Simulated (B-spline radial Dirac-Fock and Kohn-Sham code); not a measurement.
**Energy-loss ionisation edge N5 (4d5/2) of At**

System: atomic astatine, configuration [Xe] 4f14 5d10 6s2 6p5. These are calculated numbers from a B-spline atomic structure program; the model is the first Born approximation with generalised oscillator strengths from a Dirac-Hartree-Slater potential (longitudinal and transverse terms; continuum final states only, so no white lines or fine structure). The edge is taken at 507.0 eV (tabulated value).

Edge shape dσ/dE in barn per eV:

```tsv
E − edge (eV)	60 kV, 50 mrad	80 kV, 20 mrad	300 kV, 20 mrad
1	15.2	7.71	6.10
3	16.8	8.24	6.68
6	19.0	9.65	7.66
10	27.0	16.1	11.6
15	34.4	22.1	15.3
20	32.5	20.8	14.4
30	30.6	19.4	13.6
40	29.9	18.8	13.2
50	29.2	18.2	12.9
65	28.8	17.7	12.7
80	29.2	17.6	12.8
100	30.1	17.6	13.1
125	30.9	17.3	13.3
150	31.2	16.9	13.3
200	30.3	15.7	12.9
250	28.1	14.1	11.9
300	25.2	12.4	10.8
```

For the first setting the maximum lies 15 eV above the edge. The intensity 300 eV above the edge is 73 % of the maximum.
